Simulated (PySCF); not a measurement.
PySCF was given this input:
```python
from pyscf import gto, scf, dft, tdscf

mol = gto.M(
    atom='''
F    -0.000000   -0.000000   -1.116780
S     0.000000    0.000000    0.628189
''',
    basis='def2-svpd',
    charge=-1,
    spin=0,
    verbose=4,
)

mf = dft.RKS(mol)
mf.xc = 'm062x'
mf.kernel()
td = mf.TDA()
td.nstates = 5
td.kernel()
td.analyze()
```

Q: What does this run give for the HOMO energy, total energy, HOMO-LUMO gap?

A: 
The HOMO energy comes out as -1.31 eV, the total energy is -497.8026 Eh and the HOMO-LUMO gap is 6.17 eV.

Q: Roughly what does it cost on one core?

A: very roughly 19 core-seconds.
